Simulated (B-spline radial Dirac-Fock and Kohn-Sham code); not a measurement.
# Th⁶⁺: M4-N45N45 lines in intermediate coupling

System: thorium as Th⁶⁺ in the configuration [Xe] 4f14 5d10 6s2 6p4.

The run's input, task.json:

```json
{"items": [{
  "Z": 90,
  "q": 6,
  "cfg": [[1, 0, 2], [2, 0, 2], [2, 1, 6], [3, 0, 2], [3, 1, 6], [3, 2, 10], [4, 0, 2], [4, 1, 6], [4, 2, 10], [4, 3, 14], [5, 0, 2], [5, 1, 6], [5, 2, 10], [6, 0, 2], [6, 1, 4]],
  "A": 232,
  "rrms": 5.7848,
  "do": ["binding", "quiet", "double"]
}]}
```

Command: `python xray_run.py task.json out`

These are calculated numbers from a radial atomic solver; the model is ΔSCF Dirac-Fock with Breit, self-energy and vacuum polarisation, finite nucleus, configuration average. The two-hole levels come from diagonalising the Coulomb interaction among the jj configurations; intensities are independent-particle Coulomb rates. Kinetic energies are from the vacuum level. No correlation. Open outer shells are spectators and are not coupled to the holes.

```
kinetic energy (eV)  J  leading jj holes (weight)  leading LS term (weight)  intensity (%)
             1928.9  0                N4N4 (0.99)                ¹S0 (0.50)            8.4
             1940.4  2                N4N4 (0.99)                ³F2 (0.61)           25.6
             1973.4  4                N4N5 (0.99)                ¹G4 (0.86)           29.0
             1974.2  1                N4N5 (1.00)                ³P1 (1.00)            8.9
             1976.2  2                N4N5 (0.99)                ³P2 (0.51)           13.2
             1980.7  3                N4N5 (1.00)                ³F3 (1.00)           14.4
             2003.9  0                N5N5 (0.99)                ³P0 (0.50)            0.0
             2013.2  2                N5N5 (1.00)                ¹D2 (0.49)            0.4
             2017.3  4                N5N5 (0.99)                ³F4 (0.86)            0.1
```

The strongest line, by its leading LS label ¹G4, lies at 1973.4 eV. The mean weight of the leading component is 0.99 in jj and 0.70 in LS coupling, so jj labels describe these levels better.

Run: 81 s of CPU time on 1 thread of Intel(R) Xeon(R) Platinum 8375C CPU @ 2.90GHz (shared host), peak memory 0.62 GiB.
